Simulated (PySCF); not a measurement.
Cost against size for one kind of job: PySCF 2.14.0, density-fitted response routines, TDDFT CAM-B3LYP/def2-SVPD, vertical, gas phase, core orbitals frozen in the response; work: 8 singlets by full TDDFT, 3 Tamm–Dancoff triplets, polarisability. Hardware: one thread of an Arm Neoverse V1, on a shared host. Times come from a shared host and carry two figures at best. Peak memory is the resident size of the whole Python process, interpreter and libraries included.

```
      species (SMILES)  atoms  electrons  basis functions  SCF cycles  wall time  peak memory
   O=CO[C@@H]1C=C(F)C1     13         60              209          14          ?            ?
         C=Cc1occ(C)p1     15         66              223          14       59 s      1.1 GiB
         C=Cc1coc(C)p1     15         66              223          14       57 s      1.0 GiB
        N#Cc1cpcpc1C#N     12         82              224          15          ?            ?
CO[C@@H](C)[SiH](Cl)Cl     15         82              225          12    2.0 min      1.0 GiB
```

**Question.** Estimate the withheld figures.

**Answer.** `O=CO[C@@H]1C=C(F)C1`: 44 s, 0.93 GiB; `N#Cc1cpcpc1C#N`: 53 s, 1.1 GiB.

**Question.** Which species took longest, and how many times the shortest run?

**Answer.** `CO[C@@H](C)[SiH](Cl)Cl`, at 2.0 min: about 2.7 times the shortest (44 s).
